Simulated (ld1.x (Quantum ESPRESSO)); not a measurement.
# Cutoff test, radon, ultrasoft

| Property | Result |
| --- | --- |
| Element | radon |
| Generator | ld1.x (Quantum ESPRESSO) 7.5 |
| Type | ultrasoft |
| Functional | LDA (PZ) |
| Relativity | fully relativistic |
| Frozen core | [Xe] 4f14 |
| Valence charge | 18 |
| Reference configuration | 5d10 6s2 6p5 (charge +1) |
| Partial waves | 6s (bound): rcut 1.30, rcutus 1.60 bohr; 6s channel at 0.75 Ry: rcut 1.30, rcutus 1.60 bohr; 6p (bound): rcut 1.55, rcutus 2.10 bohr; 6p channel at 1 Ry: rcut 1.55, rcutus 2.10 bohr; 5d (bound): rcut 1.10, rcutus 1.40 bohr; 5d channel at -2.6 Ry: rcut 1.10, rcutus 1.40 bohr |
| Local potential | all-electron potential smoothed inside 1.75 bohr (lloc = -1) |
| Core correction | a·sin(br)/r model core inside 0.70 bohr |
| Augmentation charge | built from norm-conserving waves at rcut, not smoothed further |

Open shells are filled in proportion to 2j + 1 (rel_dist='average').

The pseudo-atom Hamiltonian at the reference potential is diagonalised in spherical Bessel functions j_l(qr) that vanish at 20 bohr, with q² up to the cutoff. All-electron valence levels (Ry): 6s -2.2719, 6p1/2 -1.4041, 6p3/2 -1.1081, 5d3/2 -4.2717, 5d5/2 -3.9444.

Q: How do the lowest levels (Ry) of each channel move with the cutoff, and are there ghosts?

A:

| cutoff (Ry) | s #1 | s #2 | p1/2 #1 | p1/2 #2 | p3/2 #1 | p3/2 #2 | d3/2 #1 | d3/2 #2 | d5/2 #1 | d5/2 #2 | f #1 | f #2 | Σ f·Δε (mRy) |
| --- | --- | --- | --- | --- | --- | --- | --- | --- | --- | --- | --- | --- | --- |
| 8 | -2.2701 | -0.5199 | -1.3958 | -0.2614 | -1.1076 | -0.2250 | -1.1930 | -0.1565 | -1.1223 | -0.1532 | -0.0553 | 0.0313 | 29267.0 |
| 15 | -2.2767 | -1.9785 | -1.4038 | -0.2623 | -1.1079 | -0.2251 | -2.3875 | -0.2099 | -2.1692 | -0.2028 | -0.0557 | 0.0292 | 18199.6 |
| 25 | -3.3106 | -2.2705 | -1.4041 | -0.2623 | -1.1081 | -0.2251 | -3.6484 | -0.2629 | -3.3337 | -0.2532 | -0.0559 | 0.0285 | 6160.7 |
| 40 | -3.7394 | -2.2714 | -1.4041 | -0.2623 | -1.1082 | -0.2251 | -4.2278 | -0.2953 | -3.9029 | -0.2829 | -0.0559 | 0.0283 | 426.1 |
| 60 | -3.7635 | -2.2717 | -1.4042 | -0.2623 | -1.1082 | -0.2251 | -4.2702 | -0.3003 | -3.9430 | -0.2863 | -0.0560 | 0.0283 | 14.6 |
| 90 | -3.7637 | -2.2718 | -1.4042 | -0.2623 | -1.1082 | -0.2251 | -4.2715 | -0.3004 | -3.9442 | -0.2864 | -0.0560 | 0.0283 | 2.4 |
| 120 | -3.7637 | -2.2718 | -1.4042 | -0.2623 | -1.1082 | -0.2251 | -4.2716 | -0.3004 | -3.9443 | -0.2864 | -0.0560 | 0.0283 | 1.3 |
| 180 | -3.7637 | -2.2718 | -1.4042 | -0.2623 | -1.1082 | -0.2251 | -4.2717 | -0.3004 | -3.9444 | -0.2864 | -0.0560 | 0.0283 | 0.3 |
| 400 | -3.7637 | -2.2718 | -1.4042 | -0.2623 | -1.1082 | -0.2251 | -4.2718 | -0.3004 | -3.9444 | -0.2864 | -0.0560 | 0.0283 | 0.0 |

Result: ghost state, extra bound levels that the all-electron valence spectrum of the same l lacks: s at -51.2 eV (a true bound ghost makes a file unfit for plane-wave use); 10 mRy is reached at 80 Ry and 1 mRy at 140 Ry.

The calculation behind this needed 2.7 s of wall time on one thread (processor not recorded).
